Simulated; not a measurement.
Os2+, 74 electrons, occupied as [Xe] 4f14 5d6. All-electron calculation, Dirac Kohn-Sham, LDA (Slater exchange, Perdew-Wang correlation), spin-unpolarised, spherical densities, finite nucleus; open shells fill j = l - 1/2 first; Fermi nuclear charge, rms radius 5.4126 fm. Program: a radial shooting solver on a logarithmic mesh with Libxc functionals.

Normalised radial functions P(r) = r R(r) (large component), r in bohr:

| r | 4f5/2 | 5d5/2 | 6p1/2 |
|---|---|---|---|
| 0.0008955 | 0.0000 | 0.0000 | 0.0022 |
| 0.001043 | 0.0000 | 0.0000 | 0.0025 |
| 0.001214 | 0.0000 | 0.0000 | 0.0030 |
| 0.001413 | 0.0000 | 0.0000 | 0.0035 |
| 0.001645 | 0.0000 | 0.0000 | 0.0041 |
| 0.00193 | 0.0000 | 0.0000 | 0.0050 |
| 0.002247 | 0.0000 | 0.0000 | 0.0059 |
| 0.002616 | 0.0000 | 0.0001 | 0.0071 |
| 0.003046 | 0.0000 | 0.0001 | 0.0085 |
| 0.003545 | 0.0000 | 0.0001 | 0.0102 |
| 0.004128 | 0.0000 | 0.0002 | 0.0123 |
| 0.004805 | 0.0000 | 0.0003 | 0.0148 |
| 0.005594 | 0.0000 | 0.0005 | 0.0179 |
| 0.006512 | 0.0000 | 0.0008 | 0.0216 |
| 0.007581 | 0.0000 | 0.0012 | 0.0260 |
| 0.008826 | 0.0001 | 0.0018 | 0.0313 |
| 0.01027 | 0.0001 | 0.0027 | 0.0374 |
| 0.01206 | 0.0002 | 0.0042 | 0.0449 |
| 0.01404 | 0.0004 | 0.0062 | 0.0529 |
| 0.01634 | 0.0007 | 0.0092 | 0.0616 |
| 0.01902 | 0.0012 | 0.0135 | 0.0706 |
| 0.02215 | 0.0020 | 0.0196 | 0.0793 |
| 0.02578 | 0.0033 | 0.0281 | 0.0868 |
| 0.03001 | 0.0056 | 0.0398 | 0.0919 |
| 0.03494 | 0.0092 | 0.0553 | 0.0929 |
| 0.04068 | 0.0152 | 0.0753 | 0.0882 |
| 0.04736 | 0.0246 | 0.1003 | 0.0757 |
| 0.05513 | 0.0392 | 0.1302 | 0.0543 |
| 0.06418 | 0.0616 | 0.1637 | 0.0237 |
| 0.07471 | 0.0948 | 0.1981 | -0.0148 |
| 0.08768 | 0.1459 | 0.2303 | -0.0593 |
| 0.1021 | 0.2143 | 0.2502 | -0.0984 |
| 0.1188 | 0.3063 | 0.2512 | -0.1253 |
| 0.1383 | 0.4246 | 0.2250 | -0.1304 |
| 0.161 | 0.5692 | 0.1654 | -0.1065 |
| 0.1875 | 0.7357 | 0.0715 | -0.0524 |
| 0.2183 | 0.9137 | -0.0496 | 0.0243 |
| 0.2541 | 1.0868 | -0.1808 | 0.1064 |
| 0.2958 | 1.2340 | -0.2968 | 0.1700 |
| 0.3444 | 1.3342 | -0.3689 | 0.1915 |
| 0.4009 | 1.3710 | -0.3732 | 0.1565 |
| 0.4667 | 1.3382 | -0.2978 | 0.0666 |
| 0.5433 | 1.2407 | -0.1474 | -0.0586 |
| 0.6376 | 1.0835 | 0.0691 | -0.1931 |
| 0.7422 | 0.9021 | 0.2975 | -0.2859 |
| 0.8641 | 0.7108 | 0.5124 | -0.3148 |
| 1.006 | 0.5284 | 0.6836 | -0.2659 |
| 1.171 | 0.3691 | 0.7908 | -0.1432 |
| 1.363 | 0.2412 | 0.8275 | 0.0327 |
| 1.587 | 0.1466 | 0.7987 | 0.2313 |
| 1.848 | 0.0822 | 0.7181 | 0.4187 |
| 2.151 | 0.0421 | 0.6029 | 0.5641 |
| 2.504 | 0.0194 | 0.4716 | 0.6448 |
| 2.915 | 0.0079 | 0.3411 | 0.6502 |
| 3.394 | 0.0028 | 0.2257 | 0.5853 |
| 3.983 | 0.0008 | 0.1306 | 0.4636 |
| 4.636 | 0.0002 | 0.0687 | 0.3285 |
| 5.397 | 0.0000 | 0.0314 | 0.2044 |
| 6.283 | 0.0000 | 0.0122 | 0.1101 |
| 7.315 | 0.0000 | 0.0039 | 0.0505 |
| 8.516 | 0.0000 | 0.0010 | 0.0193 |
| 9.914 | 0.0000 | 0.0002 | 0.0060 |

4f5/2: eigenvalue -70.563 eV, 0 radial nodes, <r> = 0.553 bohr, 90 % of the charge inside 0.902 bohr. 5d5/2: eigenvalue -22.563 eV, 2 radial nodes at r = 0.206, 0.608 bohr, <r> = 1.73 bohr, 90 % of the charge inside 2.67 bohr. 6p1/2 (empty): eigenvalue -14.854 eV, 4 radial nodes at r = 0.0707, 0.209, 0.508, 1.33 bohr, <r> = 3.10 bohr, 90 % of the charge inside 4.49 bohr.

The run behind this needed 0.19 s on one thread (processor not recorded).
